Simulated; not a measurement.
Polarisabilities and homonuclear dispersion coefficients (atomic units). All-electron calculation, scalar-relativistic Kohn-Sham, exchange-only LDA, spin-polarised, spherical densities, finite nucleus; open shells are filled with parallel spins first (spin-orbit coupling, left out, can overturn this in heavy ions); Fermi nuclear charge, rms radius of each element as measured or else 0.836 A^(1/3) + 0.57 fm. Program: a radial shooting solver on a logarithmic mesh with Libxc functionals. Response by self-consistent Sternheimer equations with the Hartree and adiabatic exchange-only LDA kernel, the relativistic mass of each level held fixed and spin-orbit coupling left out. For heavy and open-shell atoms this level of theory can miss by tens of per cent. "Uncoupled" leaves out the induced potential. Quadrupole and octupole values are given only where no p, d or f shell is open.

species       configuration  alpha1 (bohr^3)  alpha1, uncoupled  alpha2 (bohr^5)  alpha3 (bohr^7)     C6     C8  recommended alpha1
P              [Ne] 3s2 3p3            30.41              45.36                -                -  232.1      -            25 +/- 1
Cu+               [Ar] 3d10            8.906              12.46            90.50            403.3  30.72  704.4                   -
In+           [Kr] 4d10 5s2            23.59              46.18            131.0             1387  162.8   5127                   -
Hg+      [Xe] 4f14 5d10 6s1            19.28              34.93            104.2             1049  146.9   3824                   -
Pd                [Kr] 4d10            35.02              58.74            873.6             9033  255.8  12300       26.14 +/- 0.1
Rf        [Rn] 5f14 6d2 7s2            127.5              260.5                -                -   1460      -          112 +/- 10

Recommended values: Schwerdtfeger and Nagle, table of static dipole polarisabilities (2023 update), measured or computed.

Cost: 6 timed runs behind this needed 0.85 to 5.1 s of wall time each (median 2.2 s), on one thread (processor not recorded).
